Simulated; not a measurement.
Task: Charge is removed step by step from the 5s down level of neutral promethium, starting from [Kr] 4d10 4f5 5s(up 1, down 1) 5p6 6s2. Calculated with a radial shooting solver on a logarithmic mesh with Libxc functionals: scalar-relativistic Kohn-Sham, LDA (Slater exchange, Perdew-Wang correlation), spin-polarised, spherical densities, finite nucleus; open shells are filled with parallel spins first (spin-orbit coupling, left out, can overturn this in heavy ions); Fermi nuclear charge, rms radius 4.962 fm. At the starting occupation the eigenvalue is -40.569 eV. Estimate the energy to remove one whole electron from this level, the eigenvalue at the end, and how far E(n) bends from a straight line.

Result: Delta-SCF 45.760 eV; final eigenvalue -51.281 eV; the deviation from the straight line is -1.343 eV at 0.5 electron removed, the largest on the grid computed. Slater's transition state (half an electron removed) gives 45.718 eV. Integrating minus the eigenvalue over the occupation (Janak's theorem) gives 45.786 eV. In this scalar-relativistic scheme the density is built from large components alone, so the theorem holds only approximately. The mean slope of the eigenvalue, de/dn, is 10.7 eV per electron.

Timing: 11 timed runs behind this needed 0.19 to 0.21 s of wall time each (median 0.2 s), on one thread (processor not recorded).
